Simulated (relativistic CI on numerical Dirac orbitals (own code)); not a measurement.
**Rf LXX: computed level list**

These numbers are calculated, not measured: Dirac-Coulomb-Breit CI, orbitals from a KLI potential per configuration, model QED, unscaled Slater integrals (own radial code, finite nucleus).

CI space (outside the closed core [Ar] 3d10): 4s²4p⁵, 4s²4p⁴4d, 4s4p⁶, 4s²4p⁴4f, 4s4p⁵4d, 4s4p⁵4f, 4s²4p³4d4f, 4s4p⁴4d², 4p⁶4d, 4p⁶4f, 4s4p⁴4f², 4s²4p⁴5s, 4p⁵4d4f, 4s²4p³4f5s, 4s²4p⁴5p, 4s4p⁴4d5s, 4p⁶5s, 4s²4p⁴5d, 4s4p⁵5s, 4s²4p⁴5f, 4s²4p⁴5g, 4s4p⁵5p, 4p⁵4f5s, 4s4p⁵5d, 4s²4p⁴6s, 4s4p⁵5f, 4s²4p⁴6p, 4s²4p³4d², 4s²4p²4d³, 4s²4p²4d²4f, 4s4p³4d³, 4s4p³4d²4f, 4s²4p²4d²5s, 4p⁵4d², 4p⁴4d³, 4p⁴4d²4f, 4p⁴4d²5s, 4p⁵4d5s, 4p⁴4d4f5s, 4p⁴4d5s², 4s²4p³5s², 4s²4p²4d5s², 4s²4p²4f5s², 4s4p³4d5s², 4s4p³4f5s². Double excitations out of closed p, d and f shells are left out; levels of such configurations are missing from the list, as are those of other unlisted configurations, and high levels can miss mixing partners. These lack a partner that the ground configuration has and come out too high: 4s²4p⁴5p, 4s²4p⁴5d, 4s4p⁵5s, 4s²4p⁴5f, 4s²4p⁴5g.

The lowest level is 4s²4p⁵ ²P°3/2, with 100 % of that term; Hund's rules for 4s²4p⁵ give ²P° with J = 3/2, in agreement.

```tsv
No.	Configuration	Term	J	E (10³ cm⁻¹)	%	Landé g	Lifetime (s)	jj configuration (%)
1	4s²4p⁵	²P°	3/2	0.0	100	1.322		4p3/2^3 (100)
2	4s²4p⁴4d	⁴D	3/2	2108.0	34	1.177	8.98e-11	4p3/2^2 4d3/2 (99)
3	4s²4p⁴4d	⁴D	5/2	2155.2	33	1.153	3.61e-11	4p3/2^2 4d3/2 (98)
4	4s²4p⁴4d	⁴P	1/2	2158.0	52	1.771	9.75e-12	4p3/2^2 4d3/2 (99)
5	4s²4p⁴4d	²F	7/2	2170.4	37	1.098	7.26e-03	4p3/2^2 4d3/2 (100)
6	4s²4p⁴4d	²D	3/2	2286.8	66	0.823	6.51e-11	4p3/2^2 4d3/2 (99)
7	4s²4p⁴4d	²F	7/2	3047.5	49	1.244	1.24e-07	4p3/2^2 4d5/2 (100)
8	4s²4p⁴4d	⁴F	9/2	3059.5	67	1.249	1.31e-07	4p3/2^2 4d5/2 (100)
9	4s²4p⁴4d	²P	1/2	3120.8	62	1.112	1.69e-12	4p3/2^2 4d5/2 (99)
10	4s²4p⁴4d	²D	5/2	3233.0	56	1.203	1.29e-09	4p3/2^2 4d5/2 (99)
11	4s²4p⁴4d	²P	3/2	3306.8	44	1.205	4.45e-13	4p3/2^2 4d5/2 (99)
12	4s²4p⁴4d	²D	5/2	3351.3	61	1.194	3.07e-13	4p3/2^2 4d5/2 (98)
13	4s²4p³4d²	⁴F°	3/2	4307.0	28	0.892	1.48e-11	4p3/2 4d3/2^2 (99)
14	4s²4p³4d²	²F°	5/2	4356.1	24	0.980	1.02e-11	4p3/2 4d3/2^2 (99)
15	4s²4p³4d²	⁴D°	1/2	4356.6	48	0.222	5.92e-12	4p3/2 4d3/2^2 (99)
16	4s²4p³4d²	²G°	7/2	4365.6	26	1.030	2.39e-11	4p3/2 4d3/2^2 (99)
17	4s²4p³4d²	²P°	3/2	4493.2	23	1.348	1.22e-11	4p3/2 4d3/2^2 (98)
18	4s²4p⁵	²P°	1/2	4868.3	98	0.645	4.01e-10	4p1/2 4p3/2^4 (98)
19	4s²4p³4d²	⁴G°	9/2	5234.9	32	1.167	2.65e-11	4p3/2 4d3/2 4d5/2 (99)
20	4s²4p³4d²	²F°	7/2	5256.2	22	1.193	6.99e-12	4p3/2 4d3/2 4d5/2 (97)
21	4s²4p³4d²	⁴D°	5/2	5314.3	26	1.407	1.40e-11	4p3/2 4d3/2 4d5/2 (98)
22	4s²4p³4d²	²F°	5/2	5323.5	25	1.074	1.63e-12	4p3/2 4d3/2 4d5/2 (91)
23	4s²4p³4d²	⁴D°	3/2	5327.2	33	1.100	1.31e-12	4p3/2 4d3/2 4d5/2 (95)
24	4s²4p³4d²	⁴P°	1/2	5328.2	40	1.587	1.24e-12	4p3/2 4d3/2 4d5/2 (97)
25	4s²4p³4d²	²H°	11/2	5335.7	41	1.133	1.23e-10	4p3/2 4d3/2 4d5/2 (98)
26	4s²4p³4d²	²F°	7/2	5353.1	29	1.088	2.62e-12	4p3/2 4d3/2 4d5/2 (89)
27	4s²4p³4d²	²G°	9/2	5388.6	25	1.068	2.05e-12	4p3/2 4d3/2 4d5/2 (65)
28	4s²4p³4d²	²G°	7/2	5429.5	18	1.116	6.20e-13	4p3/2 4d3/2 4d5/2 (87)
29	4s²4p³4d²	²F°	5/2	5455.1	23	1.089	5.77e-13	4p3/2 4d3/2 4d5/2 (92)
30	4s²4p³4d²	²P°	3/2	5485.6	21	1.295	4.13e-13	4p3/2 4d3/2 4d5/2 (95)
```

Energies count from the lowest computed level; ° marks odd parity; lifetimes are radiative, by E1, M1, E2, M2, E3 decay to levels of this space only. Filled j subshells are mostly left out of the jj labels.

The mean weight of the leading LS term, summed over parents, in these 30 levels is 41 %, and that of the leading jj configuration (from the same eigenvectors) 96 %, so jj coupling describes them better and the LS labels are nominal.

At this charge energies of transitions that change n are usually good to better than 1 %, and those within a shell (Δn = 0) to a few per cent.

LS names give the leading component of a level, which can be under half, so a name can repeat, a term be missing and a line seem to break the LS rules.

The run behind this took 11 s on one thread of AMD EPYC 9R45 (Zen 5). The host was shared with other jobs, which can slow a run.
